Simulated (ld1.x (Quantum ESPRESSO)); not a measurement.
## Ranking TM semilocal potentials for Es

All share these settings but for the change named:

- Element: Es
- Generator: ld1.x (Quantum ESPRESSO) 7.5
- Type: norm-conserving Troullier–Martins (semilocal form)
- Functional: PBE
- Relativity: scalar-relativistic
- Frozen core: [Xe] 4f14 5d10 6s2
- Valence charge: 19
- Reference configuration: 5f11 6p6 6d0 7s0.5 7p0 (charge +1.5)
- Partial waves: 7s (bound): rc 3.05 bohr; 6p (bound): rc 2.55 bohr; 5f (bound): rc 1.00 bohr; 6d (bound, empty): rc 2.60 bohr
- Local potential: the d channel
- Core correction: Bessel-smoothed model core inside 0.55 bohr

Cutoff: the first of the cutoffs (Ry, on a coarse ladder) from which the occupation-weighted sum of valence levels, in a spherical-Bessel basis at the reference potential, stays within 10 and 1 mRy of its value at 400 Ry; the density cutoff is not measured.

The base gives 200 Ry.

Of 8 variants that were run, those that failed, showed a ghost or another fault, or gave nearly equal values are left out.

(1) Rank these variants from softest to hardest (loose cutoff).
A. all radii but the core radius scaled by about 1.37 (s 4.18, p 3.50, d 3.56, f 1.36 bohr)
B. all radii but the core radius scaled by about 0.90 (s 2.74, p 2.30, d 2.34, f 0.90 bohr)
C. all radii but the core radius scaled by about 0.82 (s 2.50, p 2.10, d 2.14, f 0.82 bohr)

Results:

(1) A (160 Ry), B (230 Ry), C (300 Ry).

Timing: 4 timed runs behind this took 2.9 to 3.3 s of wall time each, on one thread (processor not recorded).
